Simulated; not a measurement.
A set of 12 reactions (isomerisation), with CCSD(T)/CBS values in kJ/mol:

| reaction | ΔE |
| --- | --- |
| `CCSB(O)O` → `COB(S)OC` | 101.1 |
| `C=NB(C)[SiH3]` → `CN1B[SiH]1C` | -25.2 |
| `B/C=N/CN` → `NCC1BN1` | -71.3 |
| `OC([SiH3])[SiH2]Cl` → `O[SiH]([SiH3])CCl` | -37.8 |
| `C=CN=C` → `C#CNC` | 86.5 |
| `C[SiH2][Se]C=O` → `CC1(O)[SiH2][Se]1` | 68.1 |
| `OC[SiH](F)S` → `O[SiH](F)CS` | -104.2 |
| `O[SiH2][GeH2][SH]` → `O[SiH](S)[GeH3]` | -24.1 |
| `C[SiH2][S][SbH2]` → `SC[SiH2][SbH2]` | 132.5 |
| `C=NB(C)[SiH3]` → `C=NBC[SiH3]` | -13.5 |
| `C[C@H](F)[C@H](F)C(F)F` → `FC[C@@H](F)[C@H](F)CF` | 41.6 |
| `C=[N][GeH2][NH2]` → `N=[C](N)[GeH3]` | 38.4 |

Isolated molecules relaxed with PBE0-D4/def2-TZVP; ΔE leaves out vibrations. CBS: MP2 limit from def2 TZ/QZ plus the TZ coupled-cluster correction, frozen cores. Functionals use def2-TZVPP. B3LYP here is the variant with VWN-RPA as its local correlation; programs differ in this. def2 core potentials past Kr. For Ge, Sb, Se outer-core shells are correlated without core-valence functions, which leaves a few kJ/mol of doubt a bond. Scalar relativity is left out up to krypton. One conformer a species, not always the lowest.

Give the mean, mean absolute and largest difference (level minus CCSD(T)/CBS, kJ/mol) for: PBE-D4, r2SCAN-D4, B3LYP-D4, B2PLYP, PBE0, HF/def2-TZVPP, MP2/def2-TZVPP, CCSD/def2-TZVPP, CCSD(T)/def2-TZVPP, HF/def2-QZVPP, SCS-MP2/def2-QZVPP, HF/CBS(def2), MP2/CBS(def2), CCSD/CBS(def2). (Best estimate.)

The calculation gave: 
```json
{"level": "PBE-D4", "mean": "0.9", "mean absolute": "8.8", "largest": "-25.7"}
{"level": "r2SCAN-D4", "mean": "0.6", "mean absolute": "6.0", "largest": "-18.4"}
{"level": "B3LYP-D4", "mean": "3.2", "mean absolute": "7.7", "largest": "20.2"}
{"level": "B2PLYP", "mean": "2.0", "mean absolute": "4.6", "largest": "16.0"}
{"level": "PBE0", "mean": "-1.7", "mean absolute": "5.4", "largest": "-19.9"}
{"level": "HF/def2-TZVPP", "mean": "5.9", "mean absolute": "12.5", "largest": "31.5"}
{"level": "MP2/def2-TZVPP", "mean": "-1.7", "mean absolute": "4.7", "largest": "-10.6"}
{"level": "CCSD/def2-TZVPP", "mean": "1.0", "mean absolute": "3.3", "largest": "-7.8"}
{"level": "CCSD(T)/def2-TZVPP", "mean": "1.5", "mean absolute": "3.3", "largest": "6.1"}
{"level": "HF/def2-QZVPP", "mean": "5.6", "mean absolute": "12.7", "largest": "30.8"}
{"level": "SCS-MP2/def2-QZVPP", "mean": "0.0", "mean absolute": "3.9", "largest": "-7.8"}
{"level": "HF/CBS(def2)", "mean": "5.6", "mean absolute": "12.8", "largest": "30.7"}
{"level": "MP2/CBS(def2)", "mean": "-3.1", "mean absolute": "7.1", "largest": "-15.3"}
{"level": "CCSD/CBS(def2)", "mean": "-0.5", "mean absolute": "1.3", "largest": "-3.6"}
```

The largest T1 diagnostic in the set is 0.015, for `C=NB(C)[SiH3]` (customary mark 0.02).

CCSD(T)/CBS is a level of theory with its own doubt, and the functionals carry their triple-zeta basis error, so these figures describe this set and don't rank the functionals.

Wall times of runs on species here (9 to 14 atoms): PBE-D4/def2-TZVPP single point (23 runs), 1.8 to 16 s each on 2 to 4 threads, plus one NVIDIA H100 GPU for 4 of the runs; PBE0-D4/def2-TZVPP single point (23 runs), 1.9 to 15 s each on 2 to 4 threads, plus one NVIDIA H100 GPU for 4 of the runs; B3LYP-D4/def2-TZVPP single point (23 runs), 2.4 to 18 s each on 2 to 4 threads, plus one NVIDIA H100 GPU for 4 of the runs; MP2/def2-QZVPP single point (23 runs), 4.6 to 40 s each on 2 to 4 threads, plus one NVIDIA H100 GPU for 4 of the runs; CCSD(T)/def2-TZVPP single point (23 runs), 5.5 s to 5.9 min each on 2 to 4 threads, plus one NVIDIA H100 GPU for 4 of the runs; PBE0-D4/def2-TZVP vibrational analysis (5 runs), 78 s to 3.6 min each on 2 to 4 threads, plus one NVIDIA H100 GPU for one of the runs. They ran on various AMD EPYC, Arm Neoverse and Intel Xeon processors (where recorded). Some hosts and some GPUs were shared, so the times are rough. The program was a development build.
